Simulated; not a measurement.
Ni2+, configuration [Ne] 3s1.5 3p6 3d8 4d0.5 (fractional occupations, a model configuration). Calculated with a radial shooting solver on a logarithmic mesh with Libxc functionals: Dirac Kohn-Sham, HCTH/407, spin-unpolarised, spherical densities, finite nucleus; open shells fill j = l - 1/2 first; Fermi nuclear charge, rms radius 3.7757 fm.

Radial electron density D(r) = 4 pi r^2 rho(r):

r (bohr)  D(r) (e/bohr)
0.003161          1.753
0.004215          2.904
0.005578          4.656
0.007439          7.375
0.009922          11.28
0.01313           16.33
0.01751           22.51
0.02317           28.53
0.0309            32.99
0.04088           33.87
0.05453           31.00
0.07273           27.37
0.09623           27.93
0.1283            33.90
0.1698            38.29
0.2265            33.06
0.3021            21.43
0.3997            16.28
0.5331            19.23
0.7054            19.53
0.9408            13.05
1.255             5.788
1.66              1.897
2.214            0.5069
2.93             0.1966
3.908            0.1413
5.171           0.08707
6.896           0.02912
9.198          0.002780

D(r) has 3 maxima, at r = 0.0377, 0.173, 0.626 bohr, and minima at 0.0820, 0.400 bohr, inside which lie 2.12, 10.87 electrons.

Run time: the run behind this needed 0.1 s (wall time) on one thread (processor not recorded).
